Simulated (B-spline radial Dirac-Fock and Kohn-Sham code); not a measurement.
Radiative decay of the K hole in Sg

System: the free seaborgium atom in the configuration [Rn] 5f14 6d4 7s2 (predicted ground configuration).

The run's input, task.json:

```json
{"items": [{
  "Z": 106,
  "q": 0,
  "cfg": [[1, 0, 2], [2, 0, 2], [2, 1, 6], [3, 0, 2], [3, 1, 6], [3, 2, 10], [4, 0, 2], [4, 1, 6], [4, 2, 10], [4, 3, 14], [5, 0, 2], [5, 1, 6], [5, 2, 10], [5, 3, 14], [6, 0, 2], [6, 1, 6], [6, 2, 4], [7, 0, 2]],
  "A": 269,
  "rrms": 5.9666,
  "do": ["binding", "quiet", "decay"],
  "holes": ["K", "L1", "L2", "L3", "M1", "M2", "M3", "M4", "M5", "N1", "N2", "N3", "N4", "N5", "N6", "N7"]
}]}
```

Launch: `python xray_run.py task.json out`

The computed values come from a radial B-spline solver: one-electron (LDA, Dirac) transition rates at Dirac-Fock energies.

```tsv
line	multipole	energy (eV)	width (meV)	share (%)
K-L1	M1	131917.4	559	0.352
K-L2	E1	132949.8	49200	31.0
K-L3	E1	140818.9	72600	45.7
K-M1	M1	156007.8	181	0.114
K-M2	E1	156484.3	8420	5.30
K-M3	E1	158376.2	17300	10.9
K-M4	E2	159100.4	405	0.255
K-M5	E2	159442.0	419	0.264
K-N1	M1	162290.8	55.6	0.0350
K-N2	E1	162516.4	2170	1.37
K-N3	E1	163047.3	4820	3.04
K-N4	E2	163396.7	132	0.0830
K-N5	E2	163487.3	138	0.0867
K-O2	E1	164231.9	594	0.374
K-O3	E1	164374.0	1310	0.827
K-O4	E2	164518.0	33.1	0.0208
K-O5	E2	164539.0	34.1	0.0215
K-P2	E1	164675.1	114	0.0716
K-P3	E1	164701.1	219	0.138
```

The listed lines hold 100.0 % of the radiative rate. The radiative width is 159 eV in the length form and 163 eV in the velocity form; the two differ because the transition energies are not eigenvalue differences of the potential that gave the orbitals. Kα2/Kα1 is 0.677 and Kβ/Kα is 0.299.
